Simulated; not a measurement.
PBE against CCSD(T) for GaH3. Each level is taken at its own relaxed geometries (where no basis is named, def2-TZVP; correlated levels with the program's default frozen cores; DFT functionals carry a dispersion term only where D3 is named; B3LYP without a tag has the VWN-RPA local term).

The structure compared is the lowest at CCSD(T) among those that both levels reach and that pass the checks made (modes over 15 cm⁻¹, clear bonding, no singlet with degenerate open orbitals and, where defined, T1 under 0.022 for singlets or 0.03 for open shells and <S²> within 0.1 of the pure value). Its geometry at CCSD(T):

```xyz
4

Ga     0.0000     0.0000     0.0000
H      0.6657    -0.4411     1.3472
H     -0.3245     1.5107    -0.2554
H     -0.3413    -1.0697    -1.0919
```
Charge 0, spin multiplicity 1.

```tsv
quantity	B3LYP/6-31G*	PBE	r2SCAN	B3LYP (VWN5)	PBE0	CAM-B3LYP	MP2	CCSD(T)	PBE − CCSD(T)
mean Ga–H bond of the singlet (Å)	1.576	1.577	1.561	1.571	1.568	1.561	1.556	1.566	+0.011
highest mode of the singlet (cm⁻¹)	1934	1922	1988	1959	1979	2008	2049	1998	-76
harmonic zero-point energy of the singlet (kcal/mol)	11.46	11.33	11.74	11.60	11.69	11.87	12.11	11.81	-0.48
```

Singlets are restricted at MP2, CCSD(T). Singlets are unrestricted at B3LYP/6-31G*, PBE, r2SCAN, B3LYP (VWN5), PBE0, CAM-B3LYP. CCSD(T) started from a stationary point reached with r2SCANh/def2-TZVP; MP2 started from a stationary point reached with r2SCANh/def2-TZVP. Only some starts were tried; other isomers or loose complexes may lie lower. Multiplicity 3 is left out (borderline bonding at CCSD(T)). Multiplicity 5 is left out (unconverged or unlike at the two levels, or too high above the lowest end found). Modes are matched by rank, not by symmetry. 

CCSD(T) is a level with limits of its own, so these are differences from it and not errors. Atoms up to krypton are treated without relativity. Differences are taken before rounding.
Bonds are judged by distance (1.2 times the sum of covalent radii, 1.32 for bridging hydrogen, 1.5 where pieces are held stiffly; atoms across a flat four-ring of two O, N, S or halogen bridges, and doubly bridged s-block atoms, are not joined).
